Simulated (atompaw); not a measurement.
## LDA (PW92) PAW (atompaw) dataset for V, scalar-relativistic all-electron reference.

vanadium (V), PAW, made with atompaw 4.2.0.5 (LDA (PW92), scalar-relativistic). Core [Ne], reference 3s2 3p6 3d3 4s2 4p0. Waves: 3s (bound): rc 1.25 bohr; 4s (bound): rc 2.55 bohr; 3p (bound): rc 1.60 bohr; 4p (bound, empty): rc 2.55 bohr; 3d (bound): rc 2.55 bohr; 3d channel at 1.75 Ry: rc 2.55 bohr. Local part: vpsmatchnc scheme with l = 3 at 1 Ry, radius 1.75 bohr. Core correction: smooth core density matched at 1.50 bohr. Augmentation charge: besselshape compensation charge, radius 2.30 bohr; PAW radius 2.55 bohr; waves and projectors: custom rrkj gramschmidtortho.

All-electron outer shells of the reference configuration (LDA (PW92), scalar-relativistic, ld1.x):

```csv
shell,level (eV),outermost node (bohr),outermost maximum (bohr)
2s,-601.07,0.09,0.26
2p,-502.82,–,0.21
3s,-69.83,0.38,0.82
3p,-43.96,0.35,0.84
3d,-5.38,–,0.88
4s,-4.85,1.17,2.72
4p,-1.53,1.30,3.63
```

(1) Estimate the cutoffs (Ry, on a coarse ladder) from which the occupation-weighted sum of valence levels, in a spherical-Bessel basis at the reference potential, stays within 10 and 1 mRy of its value at 400 Ry.

(2) What does a ghost test show?

(3) Is the overlap operator S = 1 + Σ q|β⟩⟨β| positive definite (Bessel basis up to 400 Ry)?

Results:

(1) 35 Ry and 60 Ry.

(2) No extra level below or beside the all-electron valence levels (s, p, d, f tested). The logarithmic derivative shows an extra or strongly shifted pseudo pole above the reference energy (p near 1.68 Ry).

(3) Yes: its lowest eigenvalue is 0.33 (s channel).

Run time: the atompaw run behind this took 2.9 s (wall time) on one thread (processor not recorded).
